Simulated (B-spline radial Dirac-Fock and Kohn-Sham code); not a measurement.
# Ac⁶⁸⁺: scattering cross sections and density moments

System: actinium as Ac⁶⁸⁺, configuration [Ar] 3d3.

Method: Dirac-Fock densities. Computed with a radial B-spline solver.

| Property | Result |
| --- | --- |
| Sum of ⟨r⟩ | 2.056 bohr |
| Sum of ⟨r²⟩ | 0.2956 bohr² |
| Sum of ⟨1/r⟩ | 544.56 per bohr |
| Langevin diamagnetic susceptibility | -0.234 × 10⁻⁶ cm³/mol |
| Lamb shielding (α²/3)Σ⟨1/r⟩ | 9666 ppm |

Coherent scattering is the Thomson cross section weighted by f₀², without anomalous dispersion; incoherent scattering is Klein-Nishina weighted by S. The Lamb formula is the non-relativistic shielding expression. Electron correlation is left out. A dash stands where the photon energy is too low for the impulse approximation behind that column.

| hν (keV) | coherent (b) | incoherent (b) | incoherent per electron (b) |
| --- | --- | --- | --- |
| 1 | 293.2 | – | – |
| 2 | 292.6 | – | – |
| 5 | 288.5 | – | – |
| 30 | 179.5 | – | – |
| 50 | 107.8 | 4.238 | 0.202 |
| 100 | 44.75 | 6.081 | 0.290 |
| 200 | 15.09 | 6.596 | 0.314 |
| 1000 | 0.8343 | 4.269 | 0.203 |

Incoherent scattering overtakes coherent scattering between 200 and 1000 keV.
